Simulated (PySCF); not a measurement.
C$_{2}$H$_{5}$BeCl (SMILES C[CH2][Be][Cl]), singlet, at a GFN2-xTB geometry (such geometries of metal compounds can be far from the true shape).

PySCF was given this input:
```python
from pyscf import gto, scf, dft, tdscf

mol = gto.M(
    atom='''
Be    0.12765065   -0.09984559    0.34434310
Cl    0.95708575    1.10302006    1.32224610
C    -0.69551870   -1.28786872   -0.63008787
C    -1.17576514   -0.79066387   -2.00826618
H    -1.57738813   -1.70105828   -0.13222087
H    -0.08037000   -2.17130689   -0.82353021
H    -0.34162349   -0.44846345   -2.61491222
H    -1.87645592    0.03366352   -1.90614059
H    -1.67751973   -1.59359796   -2.54862785
''',
    basis='6-31g',
    verbose=4,
)

mf = dft.RKS(mol)
mf.xc = 'pbe'
mf.kernel()
td = mf.TDDFT()
td.nstates = 5
td.kernel()
td.analyze()
```

Q: What does this run give for the excitation energies found, number of basis functions, HOMO-LUMO gap, nuclear repulsion energy, dipole moment, HOMO energy?

A: 
```
Property                                            Result
-------------------------  -------------------------------
excitation energies found  6.44, 6.52, 7.37, 7.47, 7.65 eV
number of basis functions                               50
HOMO-LUMO gap                                      6.12 eV
nuclear repulsion energy                       110.6626 Eh
dipole moment                                       1.47 D
HOMO energy                                       -6.68 eV
```
